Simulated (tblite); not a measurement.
Isomers of C9H5F3. Level: GFN2-xTB in tblite, geometry and Hessian alike; calculated harmonic values, unscaled, isolated species. Errors from tens to a few hundred cm⁻¹ against measured bands are possible. One conformer each.

Electronic energies: GFN2-xTB at the same geometries; isomer energies are rough at this level and their order can be wrong.

```json
{"SMILES": "FC(F)(F)c1ccc2c(c1)C=C2", "electronic energy, lowest = 0 (kJ/mol)": "32.3"}
{"SMILES": "FC(F)(F)C1=CC2=CC=CC2=C1", "electronic energy, lowest = 0 (kJ/mol)": "0.0"}
{"SMILES": "FC(F)(F)C1=CC1=C1C=CC=C1", "electronic energy, lowest = 0 (kJ/mol)": "193.4"}
```

How do GFN2-xTB zero-point energies change the relative energies?

| SMILES | ZPE (kJ/mol) | of it from modes above 1550 cm⁻¹ | electronic (kJ/mol) | with ZPE, lowest = 0 (kJ/mol) | lowest mode (cm⁻¹) | rings |
| --- | --- | --- | --- | --- | --- | --- |
| FC(F)(F)C1=CC2=CC=CC2=C1 | 290.3 | 123.0 | 0.0 | 0.0 | 20 | 2 |
| FC(F)(F)c1ccc2c(c1)C=C2 | 291.0 | 122.8 | 32.3 | 32.9 | 13 | 2 |
| FC(F)(F)C1=CC1=C1C=CC=C1 | 285.0 | 125.6 | 193.4 | 188.1 | 12 | 2 |

The zero-point energies span 6.0 kJ/mol, from `FC(F)(F)C1=CC1=C1C=CC=C1` to `FC(F)(F)c1ccc2c(c1)C=C2`. The order is unchanged.

Time and hardware: 3 timed runs behind this (GFN2-xTB harmonic vibrations; inputs of 17 atoms) needed 0.72 to 0.74 s of wall time each, on one thread of Arm Neoverse V1. The hosts were shared, so the times are rough.
